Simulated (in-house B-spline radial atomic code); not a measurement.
Ac2+: [Rn] 7s1

Method: Dirac-Kohn-Sham LC-wPBE, spherical fractional occupations, Fermi nucleus of rms radius 5.66974 fm. Calculated with an all-electron radial atomic-structure program (B-spline basis).

Screening seen three ways: the hydrogenic charge with the same mean radius, Z_r = [3n² - l(l+1)]/(2<r>), the one with the same energy, Z_e = n√(-2ε), and Slater's rules. Values are occupation-weighted means over j. An effective charge above Z reflects the relativistic contraction of the inner shells.

```json
{"shell": "1s", "electrons": "2", "ε (eV)": "-106780", "<r> (bohr)": "0.01433", "Z_r": "104.64", "Z_e": "88.59", "Slater": "88.70"}
{"shell": "2s", "electrons": "2", "ε (eV)": "-19709", "<r> (bohr)": "0.05946", "Z_r": "100.91", "Z_e": "76.12", "Slater": "84.85"}
{"shell": "2p", "electrons": "6", "ε (eV)": "-16833", "<r> (bohr)": "0.05488", "Z_r": "91.12", "Z_e": "70.35", "Slater": "84.85"}
{"shell": "3s", "electrons": "2", "ε (eV)": "-4929.4", "<r> (bohr)": "0.1546", "Z_r": "87.30", "Z_e": "57.10", "Slater": "77.75"}
{"shell": "3p", "electrons": "6", "ε (eV)": "-4108.9", "<r> (bohr)": "0.1573", "Z_r": "79.46", "Z_e": "52.13", "Slater": "77.75"}
{"shell": "3d", "electrons": "10", "ε (eV)": "-3242.3", "<r> (bohr)": "0.1442", "Z_r": "72.81", "Z_e": "46.31", "Slater": "67.85"}
{"shell": "4s", "electrons": "2", "ε (eV)": "-1240", "<r> (bohr)": "0.3376", "Z_r": "71.09", "Z_e": "38.19", "Slater": "61.25"}
{"shell": "4p", "electrons": "6", "ε (eV)": "-967.46", "<r> (bohr)": "0.3604", "Z_r": "63.82", "Z_e": "33.73", "Slater": "61.25"}
{"shell": "4d", "electrons": "10", "ε (eV)": "-647.37", "<r> (bohr)": "0.3775", "Z_r": "55.63", "Z_e": "27.59", "Slater": "49.85"}
{"shell": "4f", "electrons": "14", "ε (eV)": "-319.51", "<r> (bohr)": "0.3793", "Z_r": "47.46", "Z_e": "19.38", "Slater": "38.45"}
{"shell": "5s", "electrons": "2", "ε (eV)": "-281.68", "<r> (bohr)": "0.7156", "Z_r": "52.41", "Z_e": "22.75", "Slater": "31.35"}
{"shell": "5p", "electrons": "6", "ε (eV)": "-198.37", "<r> (bohr)": "0.8019", "Z_r": "45.52", "Z_e": "19.09", "Slater": "31.35"}
{"shell": "5d", "electrons": "10", "ε (eV)": "-99.513", "<r> (bohr)": "0.9625", "Z_r": "35.85", "Z_e": "13.52", "Slater": "17.85"}
{"shell": "6s", "electrons": "2", "ε (eV)": "-60.396", "<r> (bohr)": "1.609", "Z_r": "33.57", "Z_e": "12.64", "Slater": "11.25"}
{"shell": "6p", "electrons": "6", "ε (eV)": "-38.937", "<r> (bohr)": "1.929", "Z_r": "27.48", "Z_e": "10.15", "Slater": "11.25"}
{"shell": "7s", "electrons": "1", "ε (eV)": "-14.299", "<r> (bohr)": "3.824", "Z_r": "19.22", "Z_e": "7.18", "Slater": "4.20"}
```

The least bound orbital is 7s1/2 at -14.3 eV, and it is also the most diffuse (<r> = 3.824 bohr).

Spin-orbit splittings of the orbital energies (j = l + 1/2 above j = l - 1/2 when positive): 2p 3249 eV, 3p 741.9 eV, 3d 153.1 eV, 4p 190 eV, 4d 35.23 eV, 4f 8.876 eV, 5p 42.5 eV, 5d 6.191 eV, 6p 7.245 eV.

For the 1s electron the small component carries 11.8 % of the norm, the zero-frequency Breit interaction raises the level by 455.4 eV, self-energy by 306.7 eV, and vacuum polarisation lowers it by 72.96 eV.

Caution: exact exchange at fractional occupations of open shells leaves self-interaction of up to several eV.

Cost: the calculation behind this took 27 s (wall time) on one thread (processor not recorded).
